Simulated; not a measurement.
Minus the highest occupied eigenvalue as an estimate of the ionisation energy, Md20+ to Md39+. The LB94 potential has the -1/r tail that LDA and GGA lack but no energy functional. Method: scalar-relativistic Kohn-Sham, LB94 model potential, spin-polarised, spherical densities, finite nucleus; open shells are filled with parallel spins first (spin-orbit coupling, left out, can overturn this in heavy ions); Fermi nuclear charge, rms radius 5.89 fm (estimated from 0.836 A^(1/3) + 0.57 fm); computed with a radial shooting solver on a logarithmic mesh with Libxc functionals.

species,configuration,HOMO,-e(HOMO) (eV),<r> (bohr),"IE, NIST (eV)",kind
Md20+,[Hg] 5f1,5f up,426.14,0.773,438,theory
Md21+,[Hg],6s,476.11,0.989,462,theory
Md22+,[Xe] 4f14 5d10 6s1,6s up,500.14,0.981,486,theory
Md23+,[Xe] 4f14 5d10,5d,667.99,0.671,659,theory
Md24+,[Xe] 4f14 5d9,5d down,701.65,0.665,690,theory
Md25+,[Xe] 4f14 5d8,5d down,735.76,0.659,723,theory
Md26+,[Xe] 4f14 5d7,5d down,770.33,0.653,760,theory
Md27+,[Xe] 4f14 5d6,5d down,805.42,0.648,794,theory
Md28+,[Xe] 4f14 5d5,5d up,843.80,0.644,828,theory
Md29+,[Xe] 4f14 5d4,5d up,879.53,0.639,885,theory
Md30+,[Xe] 4f14 5d3,5d up,915.68,0.634,920,theory
Md31+,[Xe] 4f14 5d2,5d up,952.28,0.629,958,theory
Md32+,[Xe] 4f14 5d1,5d up,989.36,0.623,994,theory
Md33+,[Xe] 4f14,5p,1202.0,0.576,1160,theory
Md34+,[Kr] 4d10 4f14 5s2 5p5,5p down,1242.4,0.572,1210,theory
Md35+,[Kr] 4d10 4f14 5s2 5p4,5p down,1283.5,0.568,1250,theory
Md36+,[Kr] 4d10 4f14 5s2 5p3,5p up,1326.3,0.566,1290,theory
Md37+,[Kr] 4d10 4f14 5s2 5p2,5p up,1367.8,0.562,1430,theory
Md38+,[Kr] 4d10 4f14 5s2 5p1,5p up,1409.7,0.558,1480,theory
Md39+,[Kr] 4d10 4f14 5s2,5s,1648.9,0.510,1620,theory

Reference values: NIST Atomic Spectra Database (exp. = measured, semi-emp. = semi-empirical, theory = theoretical value adopted there). Open shells are spherical and high-spin; term and fine-structure splittings are not resolved. Spin-orbit splitting is averaged out at the scalar-relativistic level.

Time and hardware: 20 timed runs behind this took 0.25 to 0.41 s of wall time each (median 0.3 s), on one thread (processor not recorded).
